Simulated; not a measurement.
Consider the formal exchange of groups at the Sn–B bond: `F[SiH2][BH][SnH3]` + `C#CC` → `CC#[C][SnH3]` + `B[SiH2]F`.

Gas-phase electronic energies from the program, PBE0-D4/def2-TZVP geometries. CBS: MP2 limit from def2 TZ/QZ plus the TZ coupled-cluster correction, frozen cores. This one scheme is used for every species. Functionals use def2-TZVPP. Elements past krypton have def2 core potentials. For Sn outer-core shells are correlated without core-valence functions, which leaves a few kJ/mol of doubt a bond. Each species was taken in one conformer, which may not be the lowest.

```csv
level,ΔE (kcal/mol)
r2SCAN,-2.7
HF/CBS(def2),-7.4
```

Problem. What does CCSD(T)/CBS give? (Best estimate.)

Solution. The program gave: -3.1 kcal/mol. The listed levels differ from it by 0.4, -4.3 kcal/mol.

Largest T1 diagnostic among the species: 0.014.

From PBE to PBE0 (25 % exact exchange), in def2-TZVPP and without D4, ΔE moves by −1.0 kcal/mol. In def2-TZVPP, CCSD(T) changes the Hartree–Fock value by +2.6 kcal/mol (the triples alone add +0.0 kcal/mol) and MP2 changes it by +1.4 kcal/mol.

CCSD(T)/CBS has its own doubt, a few kJ/mol and more with outer-core shells, so smaller differences from it don't rank the levels.

Wall-clock times of runs on species here (7 to 10 atoms): PBE0-D4/def2-TZVPP single point (4 runs), 0.75 to 2.1 s each; CCSD(T)/def2-TZVPP single point (4 runs), 7 s to 1.7 min each. They ran on 2 to 4 threads of various Arm Neoverse and Intel Xeon processors. The hosts were shared, and the program was a development build.
